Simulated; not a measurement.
Reactions of `N#[C][Al]([Cl])[Cl]`.

Gas-phase electronic energies from the program, PBE0-D4/def2-TZVP geometries. CCSD(T)/CBS is the MP2 limit (def2-TZVPP, def2-QZVPP) plus CCSD(T) − MP2 in def2-TZVPP, frozen cores. This one scheme is used for every species, atoms too. DFT in def2-TZVPP. B3LYP here is the variant with VWN-RPA as its local correlation; programs differ in this. No spin–orbit coupling; open shells (•) take unrestricted orbitals. Spin–orbit coupling would lower the free atoms: a little for Al, C, Cl. For Se outer-core shells are correlated without core-valence functions, so the limit isn't a true one: a few kJ/mol of doubt a bond, and 10 to 20 or more in all where bonds break to atoms. Scalar relativity is left out up to krypton. One conformer a species, not always the lowest.

```
                                                             reaction  PBE-D4 (kJ/mol)  B97M-V (kJ/mol)  MP2/CBS(def2) (kJ/mol)  B3LYP-D4 (kJ/mol)
            `N#[C][Al]([Cl])[Cl]` + CH₃OH → `COC#N` + `[Cl][AlH][Cl]`              106              110                     138                116
         `N#[C][Al]([Cl])[Cl]` + `O=CO` → `N#COC=O` + `[Cl][AlH][Cl]`              161              167                     191                172
       `N#[C][Al]([Cl])[Cl]` + CH₃NH₂ → `C[NH][Al]([Cl])[Cl]` + `C#N`              -36              -32                     -39                -39
     `N#[C][Al]([Cl])[Cl]` + `C[SeH]` → `C[Se][Al]([Cl])[Cl]` + `C#N`              -63              -49                     -65                -57
          `N#[C][Al]([Cl])[Cl]` + `BO` → `B[O][Al]([Cl])[Cl]` + `C#N`              -59              -67                     -70                -72
           `N#[C][Al]([Cl])[Cl]` + H₂O → `[OH][Al]([Cl])[Cl]` + `C#N`              -71              -74                     -74                -77
                        `N#[C][Al]([Cl])[Cl]` → Al• + C• + 2 Cl• + N•             2125             2084                    2176               2035
    `N#[C][Al]([Cl])[Cl]` + `N=C=O` → `O=C=[N][Al]([Cl])[Cl]` + `C#N`              -70              -77                     -82                -80
                  `N#[C][Al]([Cl])[Cl]` + H₂ → `N#[C][AlH][Cl]` + HCl              134              130                     147                135
`N#[C][Al]([Cl])[Cl]` + `O[SiH3]` → `[SiH3][O][Al]([Cl])[Cl]` + `C#N`              -88              -95                     -99               -101
```

Question: Give the CCSD(T)/CBS values in the same order. (Best estimate.)

Answer: the program gave: 133, 186, -38, -61, -69, -73, 2060, -79, 137, -99 kJ/mol.

Largest T1 diagnostic: 0.018, for Al•.

Wall times of runs on species here (2 to 9 atoms): PBE0-D4/def2-TZVPP single point (22 runs), 0.05 to 5 s each on 2 to 4 threads; B3LYP-D4/def2-TZVPP single point (22 runs), 0.1 to 8.5 s each on 2 to 4 threads; B97M-V/def2-TZVPP single point (22 runs), 0.15 to 13 s each on 2 to 4 threads; MP2/def2-QZVPP single point (12 runs), 4.3 to 23 s each on 2 to 4 threads; PBE0-D4/def2-TZVP relaxation (22 runs), 0.15 to 34 s each on 2 to 4 threads, plus one NVIDIA H100 GPU for one of the runs; PBE0-D4/def2-TZVP vibrational analysis (22 runs), 0.15 s to 2.9 min each on 2 to 4 threads, plus one NVIDIA H100 GPU for one of the runs. They ran on various AMD EPYC, Arm Neoverse and Intel Xeon processors (where recorded). Some hosts and some GPUs were shared, and the program was a development build.
